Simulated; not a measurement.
The numbers below are computed, except where a source is named.
Si+, 13 electrons, occupied as [He] 2s2 2p5.5 3s2 3p1 4f0.5 (fractional occupations, a model configuration). Level of theory: Dirac Kohn-Sham, AM05, spin-unpolarised, spherical densities, finite nucleus; open shells are shared between the two j in proportion to 2j + 1; Fermi nuclear charge, rms radius 3.1224 fm (a radial shooting solver on a logarithmic mesh with Libxc functionals).

Unscreened Slater integrals over Kohn-Sham orbitals (hartree). Large and small components are both included.

integral              value
F0(4f7/2,4f7/2)    0.085200
F2(4f7/2,4f7/2)    0.049096
F4(4f7/2,4f7/2)    0.033337
F6(4f7/2,4f7/2)    0.024889
F0(4f7/2,4f5/2)    0.085200
F2(4f7/2,4f5/2)    0.049096
F4(4f7/2,4f5/2)    0.033337
G2(4f7/2,4f5/2)    0.049096
G4(4f7/2,4f5/2)    0.033336
G6(4f7/2,4f5/2)    0.024889
F0(4f7/2,3p3/2)     0.10475
F2(4f7/2,3p3/2)   0.0095246
G2(4f7/2,3p3/2)   0.0014360
G4(4f7/2,3p3/2)  0.00092467
F0(4f7/2,3p1/2)     0.10475
G4(4f7/2,3p1/2)  0.00091633
F0(4f5/2,4f5/2)    0.085200
F2(4f5/2,4f5/2)    0.049096
F4(4f5/2,4f5/2)    0.033337
F0(4f5/2,3p3/2)     0.10475
F2(4f5/2,3p3/2)   0.0095249
G2(4f5/2,3p3/2)   0.0014361
G4(4f5/2,3p3/2)  0.00092469
F0(4f5/2,3p1/2)     0.10475
G2(4f5/2,3p1/2)   0.0014232
F0(3p3/2,3p3/2)     0.40908
F2(3p3/2,3p3/2)     0.20893
F0(3p3/2,3p1/2)     0.40957
G2(3p3/2,3p1/2)     0.20915
F0(3p1/2,3p1/2)     0.41006

The run behind this took 0.16 s (wall time) on one thread (processor not recorded).
